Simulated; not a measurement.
Results of a calculation; reference values are marked as such.
Ionisation ladder of osmium, from Os to Os21+. Each ion is in the ground configuration listed by NIST, and IE = E(next ion) - E(this ion). Level of theory: scalar-relativistic Kohn-Sham, PBE, spin-unpolarised, spherical densities, point nucleus (a radial shooting solver on a logarithmic mesh with Libxc functionals).

species           configuration  E (hartree)  IE, Delta-SCF (eV)  IE, NIST (eV)       kind  error (eV)
Os            [Xe] 4f14 5d6 6s2  -17253.8536               9.577          8.438       exp.      +1.139
Os+           [Xe] 4f14 5d6 6s1  -17253.5017              16.915             17  semi-emp.      -0.085
Os2+              [Xe] 4f14 5d6  -17252.8800              28.847             25     theory      +3.847
Os3+              [Xe] 4f14 5d5  -17251.8199              41.479             41     theory      +0.479
Os4+              [Xe] 4f14 5d4  -17250.2956              55.131             55     theory      +0.131
Os5+              [Xe] 4f14 5d3  -17248.2696              69.654             70     theory      -0.446
Os6+              [Xe] 4f14 5d2  -17245.7099              84.939             85     theory      -0.161
Os7+              [Xe] 4f14 5d1  -17242.5885              100.90          102.0  semi-emp.        -1.1
Os8+                  [Xe] 4f14  -17238.8804              172.17          168.7  semi-emp.        +3.5
Os9+     [Kr] 4d10 4f14 5s2 5p5  -17232.5532              192.46            190     theory        +2.5
Os10+    [Kr] 4d10 4f14 5s2 5p4  -17225.4805              213.15            213     theory        +0.2
Os11+    [Kr] 4d10 4f14 5s2 5p3  -17217.6472              234.23            235     theory        -0.8
Os12+    [Kr] 4d10 4f14 5s2 5p2  -17209.0394              282.73            269     theory       +13.7
Os13+    [Kr] 4d10 4f13 5s2 5p2  -17198.6494              250.37            298     theory       -47.6
Os14+        [Kr] 4d10 4f14 5s2  -17189.4485              334.57            322     theory       +12.6
Os15+        [Kr] 4d10 4f13 5s2  -17177.1532              372.45            367     theory        +5.5
Os16+        [Kr] 4d10 4f12 5s2  -17163.4658              406.99            410     theory        -3.0
Os17+        [Kr] 4d10 4f12 5s1  -17148.5092              432.38            436     theory        -3.6
Os18+            [Kr] 4d10 4f12  -17132.6195              471.73            470     theory        +1.7
Os19+            [Kr] 4d10 4f11  -17115.2839              513.74            520     theory        -6.3
Os20+            [Kr] 4d10 4f10  -17096.4045              557.02            570     theory       -13.0
Os21+             [Kr] 4d10 4f9  -17075.9342              601.56            620     theory       -18.4

Reference values: NIST Atomic Spectra Database (exp. = measured, semi-emp. = semi-empirical, theory = theoretical value adopted there). Errors are taken from the NIST values before rounding. The ionisation energy per charge of the ion left behind rises most, in proportion, at Os8+ ([Xe] 4f14), from 12.613 to 19.130 eV. Against the entries that are not theoretical the mean signed error is +3.5 % and the largest +13.5 %. Spin polarisation and multiplet splitting are left out, so open shells lie too high by an amount that depends on their filling. Spin-orbit splitting is averaged out at the scalar-relativistic level. Where the value falls from one ion to the next, the NIST configurations are not the lowest of this model.

Beside tabulated values, note that spin-unpolarised runs miss the spin-polarisation part of the exchange energy of open shells.

Cost: 23 timed runs behind this needed 0.12 to 3.4 s of wall time each (median 0.15 s), on one thread (processor not recorded).
